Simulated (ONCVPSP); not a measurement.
**How hard is this Fe (Z = 26) ONCV potential?**

| Property | Result |
| --- | --- |
| Element | Fe |
| Generator | ONCVPSP 4.0.1 |
| Type | optimised norm-conserving Vanderbilt (ONCV) |
| Functional | PBE |
| Relativity | scalar-relativistic |
| Frozen core | [Ne] |
| Valence charge | 16 |
| Reference configuration | 3s2 3p6 3d6 4s1 4p1 |
| Partial waves | 3s+4s: rc 1.40 bohr, ncon 5, nbas 8, qcut 9.4 1/bohr, 2 projectors; 3p+4p: rc 1.70 bohr, ncon 4, nbas 8, qcut 9.1 1/bohr, 3 projectors, debl 2.7 Ha; 3d: rc 1.35 bohr, ncon 4, nbas 8, qcut 11.2 1/bohr, 2 projectors, debl 1.7 Ha |
| Local potential | polynomial inside 0.90 bohr (lpopt 3, dvloc0 3 Ha) |
| Core correction | Teter function, fcfact 2, rcfact 1.15 |

Question: For each optimised wave give the share of its norm inside rc, the residual kinetic energy above qcut (Ha) and the cutoffs (Ha) for errors of 10, 1, 0.1 and 0.01 mHa per electron.

Answer:

```json
{"wave": "3s", "norm inside rc": "0.956", "residual KE": "1.5e-05", "10 mHa": "24.7", "1 mHa": "33.2", "0.1 mHa": "39.2", "0.01 mHa": "52.8"}
{"wave": "4s", "norm inside rc": "0.050", "residual KE": "6.4e-06", "10 mHa": "9.3", "1 mHa": "28.2", "0.1 mHa": "36.5", "0.01 mHa": "42.9"}
{"wave": "3p", "norm inside rc": "0.975", "residual KE": "1.2e-07", "10 mHa": "22.1", "1 mHa": "27.6", "0.1 mHa": "32.1", "0.01 mHa": "35.7"}
{"wave": "4p", "norm inside rc": "0.034", "residual KE": "3.4e-08", "10 mHa": "14.2", "1 mHa": "21.5", "0.1 mHa": "27.6", "0.01 mHa": "32.6"}
{"wave": "p projector 3", "norm inside rc": "0.115", "residual KE": "7.6e-07", "10 mHa": "20.4", "1 mHa": "27.2", "0.1 mHa": "32.8", "0.01 mHa": "37.1"}
{"wave": "3d", "norm inside rc": "0.724", "residual KE": "9.3e-06", "10 mHa": "42.7", "1 mHa": "50.9", "0.1 mHa": "56.7", "0.01 mHa": "64.1"}
{"wave": "d projector 2", "norm inside rc": "0.063", "residual KE": "1.2e-05", "10 mHa": "39.2", "1 mHa": "49.2", "0.1 mHa": "56.6", "0.01 mHa": "64.4"}
```

The occupied waves need 51 Ha and 57 Ha for 1 and 0.1 mHa. 1 of 4 tests not solved or not reliable.

Time and hardware: the ONCVPSP run behind this took 4.8 s (wall time) on one thread (processor not recorded).
